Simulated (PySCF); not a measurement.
PySCF job for AlClH2OSe, SMILES [OH][Al]([Cl])[SeH], CAM-B3LYP/def2-TZVP. Coordinates come from a r2SCAN-D4/def2-SVP optimisation. The structure was generated by enumeration; whether it is a known compound was not checked. The values are those of a single conformer.

```python
import numpy as np
from pyscf import gto, scf, dft, lo
from pyscf.data import radii
from pyscf.prop.polarizability import rks as pol

mol = gto.M(
    atom='''
    Al    0.43403627   -0.63043416    0.00000000
    Cl   -0.97237470   -2.19154555    0.00000000
    O     2.10157170   -0.92547631    0.00000000
    H     2.53564150   -1.78301622    0.00000000
    Se   -0.28176120    1.54812903    0.00000000
    H     1.11956411    2.00235818    0.00000000
    ''',
    basis='def2-TZVP',
    charge=0,
    spin=0,
    symmetry=True,
    max_memory=1600,
    verbose=4,
)
mf = dft.RKS(mol, xc='cam-b3lyp').density_fit(auxbasis='def2-universal-jkfit')
mf.grids.level = 3
mf.conv_tol = 1e-10
mf.max_cycle = 100
mf.kernel()
mf.analyze()

# [left out here: the lines that compute and print the populations, bond orders and multipoles]
```

Program output:

```
[...]
MO #67 (A" #19), energy= 0.581985376894808 occ= 0
MO #68 (A' #49), energy= 0.595866353396058 occ= 0
MO #69 (A" #20), energy= 0.603934018654718 occ= 0
MO #70 (A' #50), energy= 0.63080149506759 occ= 0
MO #71 (A' #51), energy= 0.651123420226593 occ= 0
MO #72 (A' #52), energy= 0.714180996471674 occ= 0
MO #73 (A' #53), energy= 0.756745249219878 occ= 0
MO #74 (A" #21), energy= 0.757021283075096 occ= 0
MO #75 (A' #54), energy= 0.775922744588189 occ= 0
MO #76 (A" #22), energy= 0.782669684218405 occ= 0
MO #77 (A' #55), energy= 0.794533102503835 occ= 0
MO #78 (A' #56), energy= 0.854488060572105 occ= 0
MO #79 (A' #57), energy= 0.865396976337729 occ= 0
MO #80 (A' #58), energy= 0.878656713946156 occ= 0
MO #81 (A" #23), energy= 0.904630968284986 occ= 0
MO #82 (A' #59), energy= 0.917843567886097 occ= 0
MO #83 (A" #24), energy= 0.950042728197634 occ= 0
MO #84 (A' #60), energy= 1.00825135280357 occ= 0
MO #85 (A" #25), energy= 1.01128463665259 occ= 0
MO #86 (A' #61), energy= 1.10207922688488 occ= 0
MO #87 (A' #62), energy= 1.11988124153667 occ= 0
MO #88 (A' #63), energy= 1.18212339330657 occ= 0
MO #89 (A" #26), energy= 1.21180885446507 occ= 0
MO #90 (A' #64), energy= 1.25231354290769 occ= 0
MO #91 (A" #27), energy= 1.26177140803103 occ= 0
MO #92 (A" #28), energy= 1.29299370002678 occ= 0
MO #93 (A' #65), energy= 1.38155220202792 occ= 0
MO #94 (A' #66), energy= 1.40702330009624 occ= 0
MO #95 (A" #29), energy= 1.41937675920276 occ= 0
MO #96 (A' #67), energy= 1.4366932407328 occ= 0
MO #97 (A" #30), energy= 1.48652587842283 occ= 0
MO #98 (A' #68), energy= 1.4969229549412 occ= 0
MO #99 (A' #69), energy= 1.5034930474814 occ= 0
MO #100 (A" #31), energy= 1.51279458763167 occ= 0
MO #101 (A' #70), energy= 1.59424420525712 occ= 0
MO #102 (A' #71), energy= 1.64314081580586 occ= 0
MO #103 (A" #32), energy= 1.6624720419679 occ= 0
MO #104 (A' #72), energy= 1.70014940913633 occ= 0
MO #105 (A" #33), energy= 1.83706009915403 occ= 0
MO #106 (A' #73), energy= 1.83975357039677 occ= 0
MO #107 (A" #34), energy= 1.86967365212911 occ= 0
MO #108 (A' #74), energy= 1.86969996615713 occ= 0
MO #109 (A' #75), energy= 1.9301636194701 occ= 0
MO #110 (A" #35), energy= 1.93781933001226 occ= 0
MO #111 (A' #76), energy= 1.94158614964945 occ= 0
MO #112 (A" #36), energy= 1.98272936640224 occ= 0
MO #113 (A' #77), energy= 1.99635380851284 occ= 0
MO #114 (A" #37), energy= 2.01222790556381 occ= 0
MO #115 (A' #78), energy= 2.01406709436057 occ= 0
MO #116 (A' #79), energy= 2.06635905534458 occ= 0
MO #117 (A' #80), energy= 2.11314289551321 occ= 0
MO #118 (A' #81), energy= 2.16009367423914 occ= 0
MO #119 (A" #38), energy= 2.16940273785504 occ= 0
MO #120 (A" #39), energy= 2.17494714659672 occ= 0
MO #121 (A' #82), energy= 2.23913621547258 occ= 0
MO #122 (A' #83), energy= 2.27686828982395 occ= 0
MO #123 (A" #40), energy= 2.2893664026849 occ= 0
MO #124 (A" #41), energy= 2.29587879953811 occ= 0
MO #125 (A' #84), energy= 2.31164899087496 occ= 0
MO #126 (A' #85), energy= 2.32391576911421 occ= 0
MO #127 (A' #86), energy= 2.45252236553041 occ= 0
MO #128 (A" #42), energy= 2.45393658282362 occ= 0
MO #129 (A' #87), energy= 2.49257718284626 occ= 0
MO #130 (A' #88), energy= 2.55918354018049 occ= 0
MO #131 (A' #89), energy= 2.66164944129893 occ= 0
MO #132 (A" #43), energy= 2.74681375321374 occ= 0
MO #133 (A' #90), energy= 2.84623545730114 occ= 0
MO #134 (A' #91), energy= 2.86821575349441 occ= 0
MO #135 (A' #92), energy= 2.90768404877873 occ= 0
MO #136 (A' #93), energy= 3.05067579577551 occ= 0
MO #137 (A' #94), energy= 3.39581690998426 occ= 0
MO #138 (A" #44), energy= 3.52066966596298 occ= 0
MO #139 (A" #45), energy= 3.58702102156541 occ= 0
MO #140 (A' #95), energy= 3.64301902350459 occ= 0
MO #141 (A' #96), energy= 3.72107444828899 occ= 0
MO #142 (A' #97), energy= 3.84202136965335 occ= 0
MO #143 (A' #98), energy= 3.86779480898514 occ= 0
MO #144 (A" #46), energy= 5.18804160897994 occ= 0
MO #145 (A' #99), energy= 5.20841170184889 occ= 0
MO #146 (A" #47), energy= 5.22251362774657 occ= 0
MO #147 (A' #100), energy= 5.23809987056797 occ= 0
MO #148 (A" #48), energy= 5.48393114160759 occ= 0
MO #149 (A' #101), energy= 5.52297272992676 occ= 0
MO #150 (A' #102), energy= 6.29449814433423 occ= 0
MO #151 (A" #49), energy= 6.41513845975068 occ= 0
MO #152 (A' #103), energy= 6.5544708273426 occ= 0
MO #153 (A" #50), energy= 6.58831246700847 occ= 0
MO #154 (A' #104), energy= 6.70173291943308 occ= 0
MO #155 (A' #105), energy= 6.78395815636117 occ= 0
MO #156 (A' #106), energy= 7.10494404044127 occ= 0
MO #157 (A' #107), energy= 7.8054495864742 occ= 0
MO #158 (A" #51), energy= 9.19882262379023 occ= 0
MO #159 (A' #108), energy= 9.50552619393711 occ= 0
MO #160 (A' #109), energy= 9.70294047159155 occ= 0
MO #161 (A" #52), energy= 10.7733748360817 occ= 0
MO #162 (A' #110), energy= 10.8188875562216 occ= 0
MO #163 (A' #111), energy= 11.0493809503943 occ= 0
MO #164 (A' #112), energy= 24.8978021541278 occ= 0
MO #165 (A' #113), energy= 43.437329639837 occ= 0
 ** Mulliken pop on meta-lowdin orthogonal AOs  **
 ** Mulliken pop  **
pop of  0 Al 1s           1.99997
pop of  0 Al 2s           1.99937
pop of  0 Al 3s           0.68765
pop of  0 Al 4s           0.00908
pop of  0 Al 5s           0.00024
pop of  0 Al 2px          1.99981
pop of  0 Al 2py          1.99979
pop of  0 Al 2pz          1.99976
pop of  0 Al 3px          0.41682
pop of  0 Al 3py          0.51590
pop of  0 Al 3pz          0.35401
pop of  0 Al 4px          0.01132
pop of  0 Al 4py          0.01345
pop of  0 Al 4pz          0.00204
pop of  0 Al 5px          0.00087
pop of  0 Al 5py          0.00126
pop of  0 Al 5pz          0.00028
pop of  0 Al 6px          0.00070
pop of  0 Al 6py          0.00027
pop of  0 Al 6pz          0.00009
pop of  0 Al 3dxy         0.00926
pop of  0 Al 3dyz         0.01175
pop of  0 Al 3dz^2        0.00333
pop of  0 Al 3dxz         0.01431
pop of  0 Al 3dx2-y2      0.01015
pop of  0 Al 4dxy         0.00383
pop of  0 Al 4dyz         0.00022
pop of  0 Al 4dz^2        0.00033
pop of  0 Al 4dxz         0.00040
pop of  0 Al 4dx2-y2      0.00218
pop of  0 Al 4f-3         0.00147
pop of  0 Al 4f-2         0.00042
pop of  0 Al 4f-1         0.00091
pop of  0 Al 4f+0         0.00141
pop of  0 Al 4f+1         0.00040
pop of  0 Al 4f+2         0.00026
pop of  0 Al 4f+3         0.00180
pop of  1 Cl 1s           1.99999
pop of  1 Cl 2s           1.99969
pop of  1 Cl 3s           1.82265
pop of  1 Cl 4s           0.00092
pop of  1 Cl 5s           0.00019
pop of  1 Cl 2px          1.99991
pop of  1 Cl 2py          1.99991
pop of  1 Cl 2pz          1.99991
pop of  1 Cl 3px          1.80805
pop of  1 Cl 3py          1.78572
pop of  1 Cl 3pz          1.89387
pop of  1 Cl 4px          0.00090
pop of  1 Cl 4py          0.00132
pop of  1 Cl 4pz          0.00077
pop of  1 Cl 5px          0.00032
pop of  1 Cl 5py          0.00030
pop of  1 Cl 5pz          0.00008
pop of  1 Cl 6px          0.00009
pop of  1 Cl 6py          0.00011
pop of  1 Cl 6pz          0.00010
pop of  1 Cl 3dxy         0.00837
pop of  1 Cl 3dyz         0.00209
pop of  1 Cl 3dz^2        0.00249
pop of  1 Cl 3dxz         0.00174
pop of  1 Cl 3dx2-y2      0.00308
pop of  1 Cl 4dxy         0.00059
pop of  1 Cl 4dyz         0.00022
pop of  1 Cl 4dz^2        0.00015
pop of  1 Cl 4dxz         0.00019
pop of  1 Cl 4dx2-y2      0.00033
pop of  1 Cl 4f-3         0.00033
pop of  1 Cl 4f-2         0.00018
pop of  1 Cl 4f-1         0.00016
pop of  1 Cl 4f+0         0.00010
pop of  1 Cl 4f+1         0.00013
pop of  1 Cl 4f+2         0.00001
pop of  1 Cl 4f+3         0.00045
pop of  2 O 1s            1.99995
pop of  2 O 2s            1.61557
pop of  2 O 3s            0.00219
pop of  2 O 4s            0.00070
pop of  2 O 5s            0.00008
pop of  2 O 2px           1.69485
pop of  2 O 2py           1.58662
pop of  2 O 2pz           1.85134
pop of  2 O 3px           0.00461
pop of  2 O 3py           0.00346
pop of  2 O 3pz           0.00578
pop of  2 O 4px           0.00106
pop of  2 O 4py           0.00026
pop of  2 O 4pz           0.00016
pop of  2 O 3dxy          0.00177
pop of  2 O 3dyz          0.00069
pop of  2 O 3dz^2         0.00197
pop of  2 O 3dxz          0.00104
pop of  2 O 3dx2-y2       0.00365
pop of  2 O 4dxy          0.00016
pop of  2 O 4dyz          0.00003
pop of  2 O 4dz^2         0.00023
pop of  2 O 4dxz          0.00021
pop of  2 O 4dx2-y2       0.00038
pop of  2 O 4f-3          0.00013
pop of  2 O 4f-2          0.00007
pop of  2 O 4f-1          0.00021
pop of  2 O 4f+0          0.00013
pop of  2 O 4f+1          0.00015
pop of  2 O 4f+2          0.00001
pop of  2 O 4f+3          0.00045
pop of  3 H 1s            0.62828
pop of  3 H 2s            0.00550
pop of  3 H 3s            0.00588
pop of  3 H 2px           0.00109
pop of  3 H 2py           0.00096
pop of  3 H 2pz           0.00141
pop of  4 Se 1s           1.99997
pop of  4 Se 2s           1.99962
pop of  4 Se 3s           1.99869
pop of  4 Se 4s           1.71848
pop of  4 Se 5s           0.00156
pop of  4 Se 6s           0.00159
pop of  4 Se 2px          1.99998
pop of  4 Se 2py          1.99998
pop of  4 Se 2pz          1.99999
pop of  4 Se 3px          1.99976
pop of  4 Se 3py          1.99977
pop of  4 Se 3pz          1.99981
pop of  4 Se 4px          1.26373
pop of  4 Se 4py          1.38143
pop of  4 Se 4pz          1.84647
pop of  4 Se 5px          0.00612
pop of  4 Se 5py          0.00600
pop of  4 Se 5pz          0.00077
pop of  4 Se 6px          0.00050
pop of  4 Se 6py          0.00052
pop of  4 Se 6pz          0.00021
pop of  4 Se 3dxy         1.99979
pop of  4 Se 3dyz         1.99986
pop of  4 Se 3dz^2        1.99985
pop of  4 Se 3dxz         1.99986
pop of  4 Se 3dx2-y2      1.99978
pop of  4 Se 4dxy         0.00522
pop of  4 Se 4dyz         0.00303
pop of  4 Se 4dz^2        0.00566
pop of  4 Se 4dxz         0.00286
pop of  4 Se 4dx2-y2      0.00898
pop of  4 Se 5dxy         0.00094
pop of  4 Se 5dyz         0.00042
pop of  4 Se 5dz^2        0.00027
pop of  4 Se 5dxz         0.00026
pop of  4 Se 5dx2-y2      0.00024
pop of  4 Se 6dxy         0.00003
pop of  4 Se 6dyz         0.00001
pop of  4 Se 6dz^2        0.00006
pop of  4 Se 6dxz         0.00001
pop of  4 Se 6dx2-y2      0.00002
pop of  4 Se 4f-3         0.00044
pop of  4 Se 4f-2         0.00002
pop of  4 Se 4f-1         0.00045
pop of  4 Se 4f+0         0.00058
pop of  4 Se 4f+1         0.00062
pop of  4 Se 4f+2         0.00006
pop of  4 Se 4f+3         0.00011
pop of  5 H 1s            0.90293
pop of  5 H 2s            0.00549
pop of  5 H 3s            0.00083
pop of  5 H 2px           0.00342
pop of  5 H 2py           0.00070
pop of  5 H 2pz           0.00069
 [note: PySCF takes these on meta-Lowdin orbitals]
 ** Mulliken atomic charges  **
charge of    0Al =      0.92488
charge of    1Cl =     -0.33541
charge of    2O =     -0.77789
charge of    3H =      0.35689
charge of    4Se =     -0.25440
charge of    5H =      0.08594
Dipole moment(X, Y, Z, Debye):  1.40124, -0.54764,  0.00000
Mulliken charges [ 0.5513 -0.2406 -0.5262  0.3223 -0.2394  0.1328] spin [0. 0. 0. 0. 0. 0.]
lowdin charges [-0.6187  0.29   -0.1259  0.1864  0.1875  0.0806] spin [0. 0. 0. 0. 0. 0.]
meta_lowdin charges [ 0.9249 -0.3354 -0.7779  0.3569 -0.2544  0.0859] spin [0. 0. 0. 0. 0. 0.]
IAO charges [ 1.0217 -0.3652 -0.8298  0.3727 -0.2728  0.0733] spin [0. 0. 0. 0. 0. 0.]
bond order Al1-Cl2: Mayer 1.200, Wiberg (Lowdin) 1.996
bond order Al1-O3: Mayer 1.223, Wiberg (Lowdin) 1.723
bond order Al1-H4: Mayer 0.027, Wiberg (Lowdin) 0.111
bond order O3-H4: Mayer 0.880, Wiberg (Lowdin) 1.015
bond order Al1-Se5: Mayer 1.252, Wiberg (Lowdin) 1.795
bond order Al1-H6: Mayer 0.021, Wiberg (Lowdin) 0.127
bond order Se5-H6: Mayer 0.944, Wiberg (Lowdin) 0.961
dipole / D [ 1.4012 -0.5476  0.    ] traceless quadrupole (Buckingham) / D A [[-0.5111 -5.1962  0.    ]
 [-5.1962  0.4875  0.    ]
 [ 0.      0.      0.0237]]
ESP charges [ 0.6864 -0.2429 -0.7354  0.4249 -0.2923  0.1593]
Isotropic polarizability 63.3890938071
Polarizability anisotropy 25.293917484
```

Self-consistency was reached.

Cost: very roughly 40 core-seconds.
